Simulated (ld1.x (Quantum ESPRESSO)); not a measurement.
# Scattering properties, ultrasoft potential for hydrogen

- Element: hydrogen
- Generator: ld1.x (Quantum ESPRESSO) 7.5
- Type: ultrasoft
- Functional: PBE
- Relativity: scalar-relativistic
- Frozen core: none
- Valence charge: 1
- Reference configuration: 1s0.5 (charge +0.5)
- Partial waves: 1s (bound): rcut 0.60, rcutus 0.70 bohr; 1s channel at 1.85 Ry: rcut 0.60, rcutus 0.70 bohr
- Local potential: all-electron potential smoothed inside 0.65 bohr (lloc = -1)
- Core correction: none
- Augmentation charge: built from norm-conserving waves at rcut, not smoothed further

The phase is arctan(r·u′/u) with u = r·R(r), unwrapped; energies in Ry, scanned from -3 to 5 Ry. A pole is an energy at which the radial function vanishes at the test radius. The pseudo phase is shifted by a multiple of π to meet the all-electron one at the reference energy, and phase errors are pseudo minus all-electron; the curves can meet again beyond the range given. Levels narrower than the energy grid can be missing from the lists of poles.

```json
{"channel": "s", "radius (bohr)": "0.80", "reference energy (Ry)": "-0.93", "poles, all-electron": "none", "poles, pseudo": "none", "unbroken range about the reference energy with phases within 0.05 rad": "the whole range", "phase error 1 Ry above the reference energy (rad)": "+0.000"}
```

Phases in the s channel:

```json
{"E (Ry)": "-3.00", "all-electron": "0.659", "pseudo": "0.659"}
{"E (Ry)": "-2.76", "all-electron": "0.618", "pseudo": "0.618"}
{"E (Ry)": "-2.52", "all-electron": "0.573", "pseudo": "0.573"}
{"E (Ry)": "-2.28", "all-electron": "0.523", "pseudo": "0.523"}
{"E (Ry)": "-2.04", "all-electron": "0.469", "pseudo": "0.469"}
{"E (Ry)": "-1.80", "all-electron": "0.410", "pseudo": "0.410"}
{"E (Ry)": "-1.56", "all-electron": "0.346", "pseudo": "0.346"}
{"E (Ry)": "-1.32", "all-electron": "0.277", "pseudo": "0.277"}
{"E (Ry)": "-1.08", "all-electron": "0.201", "pseudo": "0.201"}
{"E (Ry)": "-0.84", "all-electron": "0.121", "pseudo": "0.121"}
{"E (Ry)": "-0.60", "all-electron": "0.036", "pseudo": "0.036"}
{"E (Ry)": "-0.36", "all-electron": "-0.053", "pseudo": "-0.053"}
{"E (Ry)": "-0.12", "all-electron": "-0.145", "pseudo": "-0.145"}
{"E (Ry)": "0.12", "all-electron": "-0.238", "pseudo": "-0.238"}
{"E (Ry)": "0.36", "all-electron": "-0.331", "pseudo": "-0.331"}
{"E (Ry)": "0.60", "all-electron": "-0.423", "pseudo": "-0.422"}
{"E (Ry)": "0.84", "all-electron": "-0.511", "pseudo": "-0.511"}
{"E (Ry)": "1.08", "all-electron": "-0.595", "pseudo": "-0.595"}
{"E (Ry)": "1.32", "all-electron": "-0.674", "pseudo": "-0.674"}
{"E (Ry)": "1.56", "all-electron": "-0.747", "pseudo": "-0.747"}
{"E (Ry)": "1.80", "all-electron": "-0.816", "pseudo": "-0.816"}
{"E (Ry)": "2.04", "all-electron": "-0.879", "pseudo": "-0.879"}
{"E (Ry)": "2.28", "all-electron": "-0.936", "pseudo": "-0.936"}
{"E (Ry)": "2.52", "all-electron": "-0.989", "pseudo": "-0.989"}
{"E (Ry)": "2.76", "all-electron": "-1.037", "pseudo": "-1.037"}
{"E (Ry)": "3.00", "all-electron": "-1.082", "pseudo": "-1.082"}
{"E (Ry)": "3.24", "all-electron": "-1.122", "pseudo": "-1.122"}
{"E (Ry)": "3.48", "all-electron": "-1.159", "pseudo": "-1.159"}
{"E (Ry)": "3.72", "all-electron": "-1.194", "pseudo": "-1.194"}
{"E (Ry)": "3.96", "all-electron": "-1.225", "pseudo": "-1.225"}
{"E (Ry)": "4.20", "all-electron": "-1.254", "pseudo": "-1.254"}
{"E (Ry)": "4.44", "all-electron": "-1.281", "pseudo": "-1.281"}
{"E (Ry)": "4.68", "all-electron": "-1.306", "pseudo": "-1.306"}
{"E (Ry)": "4.92", "all-electron": "-1.329", "pseudo": "-1.329"}
```

Run time: the calculation behind this needed 0.18 s of wall time on one thread (processor not recorded).
